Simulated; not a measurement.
Reactions of C2H8BClSi, SMILES `CB[SiH](C)Cl`.

Calculated with an electronic-structure code (gas phase, PBE0-D4/def2-TZVP geometries, no zero-point term in ΔE). CCSD(T)/CBS is the MP2 limit (def2-TZVPP, def2-QZVPP) plus CCSD(T) − MP2 in def2-TZVPP, frozen cores. This one scheme is used for every species, atoms too. For atomizations the MP2-based limit and the directly extrapolated one differ by several kJ/mol either way, and by 10 to 25 for some Ge, Se and Sn compounds, so smaller differences from it don't rank the levels. No spin–orbit coupling; open shells (•) take unrestricted orbitals. Spin–orbit coupling would lower the free atoms: a little for B, C, Cl, Si. Elements past krypton have def2 core potentials. Bonds to Se, W are less sure, by a few kJ/mol each and by 10 to 20 or more in all where they break to atoms, as the def2 sets lack core-valence functions. Scalar relativity is left out up to krypton. One conformer a species, not always the lowest. Close contacts that the SMILES don't draw, and that count in the energies: S···B 2.12 Å in `CB[SiH](C)S`.

Order these by ΔE at CCSD(T)/CBS, lowest first. (An estimate is asked.)
A. `CB[SiH](C)Cl` + `CN[SiH2]S` → `CN(C)[SiH2]S` + `B[SiH](C)Cl`
B. `CB[SiH](C)Cl` + H–F → `C[SiH](F)Cl` + `BC`
C. `CB[SiH](C)Cl` + `[SiH3]OB(S)O[SiH3]` → `CB[SiH](C)S` + `[SiH3]OB(Cl)O[SiH3]`
D. `CB[SiH](C)Cl` → B• + 2 C• + Cl• + 8 H• + Si•
E. `CB[SiH](C)Cl` + H₂Se → `C[SiH](Cl)[SeH]` + `BC`
F. `CB[SiH](C)Cl` + `[NH]=[W](=[NH])([OH])[F]` → `C[O][W](=[NH])(=[NH])[F]` + `CB[SiH2]Cl`
G. `CB[SiH](C)Cl` + `O=CO` → `CBOC=O` + `C[SiH2]Cl`
H. `CB[SiH](C)Cl` + H₂S → `CB[SiH](C)S` + HCl

B (-38.5 kcal/mol), G (-31.5 kcal/mol), E (-20.3 kcal/mol), C (+2.6 kcal/mol), H (+10.6 kcal/mol), A (+18.2 kcal/mol), F (+23.5 kcal/mol), D (+1115.8 kcal/mol).

Largest T1 diagnostic: 0.020, for `[NH]=[W](=[NH])([OH])[F]`.

Wall-clock times of runs on species here (2 to 14 atoms): PBE0-D4/def2-TZVPP single point (20 runs), 0.15 to 6 s each on 2 to 4 threads, plus one NVIDIA H100 GPU for one of the runs; PBE0-D4/def2-TZVP vibrational analysis (18 runs), 1.2 s to 5 min each on 2 to 4 threads. They ran on various AMD EPYC, Arm Neoverse and Intel Xeon processors (where recorded). Some hosts and some GPUs were shared, so the times are rough. The program was a development build.
